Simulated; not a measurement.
Reactions of CH5B2F (`CBBF`).

Computed with an electronic-structure code on PBE0-D4/def2-TZVP structures; ΔE is electronic, products minus reactants. CBS: MP2 limit from def2 TZ/QZ plus the TZ coupled-cluster correction, frozen cores. This one scheme is used for every species, atoms too. Functionals use def2-TZVPP. Open shells (•) are unrestricted, without spin–orbit coupling. Spin–orbit coupling would lower the free atoms: a little for B, C, F. One conformer a species, not always the lowest.

```tsv
reaction	CCSD(T)/CBS(def2) (kJ/mol)
`CBBF` + H₂S → `CBS` + `BF`	-124
`CBBF` + `O[SiH2][SiH3]` → `CBO[SiH2][SiH3]` + `BF`	-168
`CBBF` + `[SiH3]N[SiH3]` → `CBN([SiH3])[SiH3]` + `BF`	?
`CBBF` → 2 B• + C• + F• + 5 H•	?
`CBBF` + NH₃ → `CBBN` + H–F	-2
`CBBF` + `OC(F)(F)F` → `FBOC(F)(F)F` + `BC`	-154
`CBBF` + `NC[SiH3]` → `CBNC[SiH3]` + `BF`	-177
`CBBF` + H₂ → `BBC` + H–F	105
`CBBF` + `N[SiH3]` → `FBN[SiH3]` + `BC`	?
`CBBF` + H–F → `FBBF` + CH₄	-128
```

**Question.** Fill in the missing values. (An estimate is asked.)

**Answer.** Computed: `CBBF` + `[SiH3]N[SiH3]` → `CBN([SiH3])[SiH3]` + `BF`: -146.0 kJ/mol; `CBBF` → 2 B• + C• + F• + 5 H•: +3392.2 kJ/mol; `CBBF` + `N[SiH3]` → `FBN[SiH3]` + `BC`: -159.3 kJ/mol.

Largest T1 diagnostic: 0.014, for `FBBF`.

Wall times of runs on species here: PBE0-D4/def2-TZVP vibrational analysis (21 runs), 0.15 s to 4.1 min each. They ran on 2 to 4 threads of various AMD EPYC, Arm Neoverse and Intel Xeon processors (where recorded), plus one NVIDIA H100 GPU for one of the runs. Some shared hosts and GPUs; development build.
